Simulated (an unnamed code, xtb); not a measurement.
Final energies of C2H8Cl2Si2 (drawn as C[SiH2][Si@H](Cl)CCl), multiplicity 1 in kcal/mol relative to the start "every atom displaced at random, sigma 0.10 A", each level at its own relaxed geometry (xtb for GFN2-xTB, else the unnamed code in def2-TZVP; the unnamed code runs restricted). A star marks a level that ends at another structure (bonds, symmetry or shape) than PBE0. These are local relaxations, not a global search.

The structure taken as zero, at PBE0/def2-TZVP:

```xyz
14

C     -2.5149     0.3868    -0.1543
Si    -0.9947    -0.5595     0.4000
Si     0.9553     0.6260    -0.1463
Cl     0.7830     1.2969    -2.1054
C      2.5067    -0.4383    -0.0667
Cl     2.6591    -1.0006     1.6239
H     -2.5938     1.3407     0.3718
H     -2.4728     0.5911    -1.2260
H     -3.4188    -0.1908     0.0514
H     -1.0269    -0.8040     1.8675
H     -0.9127    -1.8780    -0.2904
H      1.1782     1.8259     0.7003
H      3.4079     0.1210    -0.3179
H      2.4443    -1.3172    -0.7079
```
Charge 0, spin multiplicity 1.

Some of these ends are very flat (a mode under 20 cm⁻¹), so their symmetry is not resolved and earns no star.

| start | ends at PBE0 as | GFN2-xTB | PBE | PBE0 |
|---|---|---|---|---|
| positions of C1 and Si3 exchanged | [SiH3][SiH2][C@H](Cl)CCl (C1) | 23.9 | 46.2 | 47.4 |
| every atom displaced at random, sigma 0.10 A | same bonds (C1) | 0.0 | 0.0 | 0.0 |
| H10 moved onto C5 | same bonds (C1); against the zero: nearly the same geometry | 35.0* | 0.0 | 0.0 |

* H10 moved onto C5, GFN2-xTB: complex of CH5ClSi2 + CH3Cl (closest contact Cl···H 2.7 Å), C/[SiH]=[SiH]\Cl.CCl (C1).
